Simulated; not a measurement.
The numbers below are computed, except where a source is named.
Question: Coherent X-ray form factor from a spherical all-electron density. Code: a radial shooting solver on a logarithmic mesh with Libxc functionals. Model: Dirac Kohn-Sham, LDA (Slater exchange, Perdew-Wang correlation), spin-unpolarised, spherical densities, finite nucleus; Fermi nuclear charge, rms radius of each element as measured or else 0.836 A^(1/3) + 0.57 fm.

sin(theta)/lambda (1/angstrom),f0 (electrons)
0.05,100.074
0.1,97.492
0.15,93.723
0.2,89.274
0.25,84.546
0.3,79.810
0.4,70.947
0.5,63.371
0.6,57.132
0.8,47.737
1,41.009
1.25,34.718
1.5,29.709
2,21.912

The species is in the configuration that NIST lists as its ground one. Which atom or ion scatters so?

Answer: The rutherfordium ion Rf3+, [Rn] 5f14 7s1. Extrapolating in s^2 from the first two rows gives f0(0) = 100.9, near the electron count 101; among species with that count, the fall with angle is slower the higher Z, and the table is that of Z = 104; from so few rows the species is fixed only to a neighbour or two.

Run time: the calculation behind this needed 0.29 s of wall time on one thread of Arm Neoverse N1. The host was shared with other jobs.
